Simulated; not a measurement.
A set of 12 reactions (substitution), with CCSD(T)/CBS values in kJ/mol:

```tsv
reaction	ΔE
`FC(F)C(F)(F)CC(F)(F)F` + HBr → `FC(F)(F)CBr` + `FC(F)C(F)F`	38.6
`C=C(F)C(F)F` + `[NH2][SnH3]` → `C=C(F)[NH][SnH3]` + `FCF`	-11.6
`C/C=[CH]/[AlH2]` + H₂S → `C/C=C/S` + `[AlH3]`	58.0
`Cl[SiH](Cl)C[CH2][GeH3]` + H–F → `F[CH2][GeH3]` + `C[SiH](Cl)Cl`	60.0
`CC(F)[TeH]` + `BO` → `BOC(C)F` + H₂Te	0.4
`C[Si@@H]1[SiH2][Si@@H]1Cl` + `C[S][Sn][SH]` → `C[S][Sn][S]C` + `Cl[SiH]1[SiH2][SiH2]1`	76.0
`FB([SiH3])C[SiH3]` + `OB[SiH3]` → `[SiH3]BOC[SiH3]` + `FB[SiH3]`	138.3
`N=C[SiH2]F` + `BO` → `BOC=N` + `F[SiH3]`	25.8
`CC#CBO` + `[SH][GeH3]` → `CC#C[S][GeH3]` + `BO`	88.6
`C[O][Al]([CH3])[OH]` + `OC1=NCN1` → `CN1CN=C1O` + `[CH3][Al]([OH])[OH]`	-43.6
`BC(O)O` + `N[SiH3]` → `OC(O)N[SiH3]` + BH₃	26.6
`BCC(C)O` + `OBCCl` → `COBCCl` + `BCCO`	81.3
```

Gas-phase electronic energies from the program, PBE0-D4/def2-TZVP geometries. CCSD(T)/CBS is the MP2 limit (def2-TZVPP, def2-QZVPP) plus CCSD(T) − MP2 in def2-TZVPP, frozen cores. This one scheme is used for every species. Double bonds are as drawn, so ΔE can hold a change between cis and trans. DFT in def2-TZVPP. B3LYP here is the variant with VWN-RPA as its local correlation; programs differ in this. Elements past krypton have def2 core potentials. For Br, Ge, Sn, Te outer-core shells are correlated without core-valence functions, which leaves a few kJ/mol of doubt a bond. Scalar relativity is left out up to krypton. One conformer a species, not always the lowest. Close contacts that the SMILES don't draw, and that count in the energies: O···B 1.66 Å in `BC(O)O`.

Problem. Give the mean, mean absolute and largest difference (level minus CCSD(T)/CBS, kJ/mol) for: PBE-D4, r2SCAN-D4, PBE0-D4, ωB97X-V, B2PLYP, PBE, B3LYP, HF/def2-TZVPP, MP2/def2-TZVPP, SCS-MP2/def2-TZVPP, CCSD(T)/def2-TZVPP, HF/def2-QZVPP, HF/CBS(def2), MP2/CBS(def2). (Best estimate.)

Solution. Computed: 
```tsv
level	mean	mean absolute	largest
PBE-D4	-2.3	6.7	22.9
r2SCAN-D4	-1.6	6.1	-19.8
PBE0-D4	-2.3	4.7	-9.6
ωB97X-V	-4.5	6.1	-18.5
B2PLYP	-4.4	5.7	-21.9
PBE	-3.2	8.5	-27.0
B3LYP	-6.7	9.5	-37.6
HF/def2-TZVPP	-12.3	17.3	-43.2
MP2/def2-TZVPP	0.1	3.9	8.7
SCS-MP2/def2-TZVPP	-3.3	3.6	-5.4
CCSD(T)/def2-TZVPP	-1.4	2.2	-8.0
HF/def2-QZVPP	-12.5	17.7	-43.2
HF/CBS(def2)	-12.5	17.7	-43.1
MP2/CBS(def2)	1.5	5.6	12.6
```

The largest T1 diagnostic in the set is 0.016, for `C[S][Sn][SH]` (customary mark 0.02).

CCSD(T)/CBS is a level of theory with its own doubt, and the functionals carry their triple-zeta basis error, so these figures describe this set and don't rank the functionals.

Wall-clock times of runs on species here (2 to 14 atoms): PBE-D4/def2-TZVPP single point (46 runs), 0.2 to 12 s each on 2 to 4 threads, plus one NVIDIA H100 GPU for 3 of the runs; wB97X-V/def2-TZVPP single point (46 runs), 0.4 to 14 s each on 2 to 4 threads, plus one NVIDIA H100 GPU for 3 of the runs; MP2/def2-QZVPP single point (35 runs), 6.5 to 46 s each on 2 to 4 threads, plus one NVIDIA H100 GPU for 3 of the runs; PBE0-D4/def2-TZVP vibrational analysis (37 runs), 1.2 s to 3.5 min each on 2 to 4 threads, plus one NVIDIA H100 GPU for 3 of the runs. They ran on various AMD EPYC, Arm Neoverse and Intel Xeon processors (where recorded). Some hosts and some GPUs were shared with other jobs. The program was a development build.
